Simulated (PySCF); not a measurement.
Compound: B(NHMe2)Cl3, C2H7BCl3N.
Bonds: B1–N2, B1–Cl12, B1–Cl13, B1–Cl14, N2–C3, N2–C4. Hydrogens: H5 on N2; H6, H7, H8 on C3; H9, H10, H11 on C4.

Computed by this run: PBE0-D3(BJ)/def2-SVP geometry optimisation, gas phase in PySCF; density fitting, grid level 1; the optimiser is geomeTRIC in internal coordinates, started from a GFN2-xTB structure with every atom displaced at random (about 0.03 Å).

Step 0: E = -41894.0606 eV
```
atom  x, y, z in Å  |  force x, y, z in eV/Å
B1      0.2166    0.2213   -1.4564   -1.738   1.825  -0.441
N2      0.1482    0.2908    0.1732    2.518  -0.127  -1.514
C3      0.8781   -0.8182    0.7194    3.966   1.052   1.428
C4     -1.0896    0.3417    0.7419   -6.818  -0.328   2.635
H5      0.6260    1.1574    0.3950    0.476   0.368  -0.055
H6      1.9386   -0.7754    0.3402   -0.913  -0.096   0.048
H7      0.4949   -1.7514    0.4486   -1.164  -1.629  -0.550
H8      1.0120   -0.7242    1.8162   -0.538  -0.082  -0.219
H9     -1.1449    0.4198    1.8962    0.741  -0.161  -1.566
H10    -1.7405    1.1804    0.3822    0.849  -0.353  -0.079
H11    -1.7347   -0.5859    0.4906    1.245   1.140   0.218
Cl12    1.9343    0.3712   -1.9540    0.113  -0.070  -0.127
Cl13   -0.8254    1.8518   -1.9886    1.042  -1.168   0.439
Cl14   -0.7330   -1.2231   -1.9614    0.218  -0.373  -0.216
```

Step 1: E = -41894.7879 eV
```
atom  x, y, z in Å  |  force x, y, z in eV/Å
B1      0.1747    0.2416   -1.4692   -1.038   1.094   0.034
N2      0.1511    0.2730    0.1780    0.984  -0.187  -0.551
C3      0.9496   -0.8254    0.7536    0.285  -0.075   0.292
C4     -1.1710    0.3453    0.7553   -1.331   0.039   0.635
H5      0.6445    1.1509    0.3745   -0.077   0.002  -0.041
H6      1.9738   -0.8067    0.3589   -0.147   0.102  -0.208
H7      0.4839   -1.7789    0.4801   -0.063  -0.017   0.030
H8      1.0184   -0.7178    1.8460   -0.213  -0.049   0.005
H9     -1.1372    0.4368    1.8501    0.241   0.002   0.031
H10    -1.7418    1.1923    0.3553    0.282   0.050  -0.128
H11    -1.7544   -0.5530    0.5190    0.218  -0.160  -0.159
Cl12    1.8872    0.4168   -1.9952    0.420  -0.169  -0.043
Cl13   -0.7887    1.8107   -1.9183    0.321  -0.358   0.029
Cl14   -0.7097   -1.2295   -2.0448    0.119  -0.275   0.073
```

Q: Estimate the geometry and energy of step 2. (The exact step hangs on the optimiser's Hessian estimate; all steps are aligned on step 1, rigid shifts and turns removed.)

A: E = -41894.8805 eV, largest force 0.439 eV/Å
```
atom  x, y, z in Å  |  force x, y, z in eV/Å
B1      0.1478    0.2810   -1.4679   -0.294   0.262   0.193
N2      0.1447    0.2874    0.1757    0.357  -0.074  -0.154
C3      0.9495   -0.8167    0.7432   -0.258  -0.086   0.013
C4     -1.1948    0.3343    0.7789    0.047   0.098  -0.036
H5      0.6313    1.1690    0.3743   -0.077  -0.029   0.054
H6      1.9521   -0.7743    0.3126    0.097  -0.042  -0.024
H7      0.4648   -1.7648    0.4566    0.129   0.145   0.058
H8      0.9915   -0.7258    1.8370   -0.011  -0.003   0.013
H9     -1.1056    0.4088    1.8667   -0.022   0.030   0.161
H10    -1.7310    1.1935    0.3707   -0.094   0.093  -0.026
H11    -1.7239   -0.5818    0.5083   -0.088  -0.140  -0.061
Cl12    1.8976    0.3742   -1.9551    0.278  -0.015  -0.151
Cl13   -0.7474    1.8138   -1.9678    0.002  -0.064   0.049
Cl14   -0.6961   -1.2426   -1.9897   -0.065  -0.175  -0.089
```

The energy changes by -0.0925 eV. The first-order estimate −F·Δx gives -0.1813 eV and the mean of the old and new forces, exact on a quadratic surface, -0.0914 eV. The step makes an angle of 64° with the force vector and moves no atom by more than 0.065 Å.

The cost below is that of the whole optimisation. Time: 65 s of wall time; peak memory 0.57 GiB. Hardware: one thread, Arm Neoverse V1 (aarch64), no GPU, shared host.
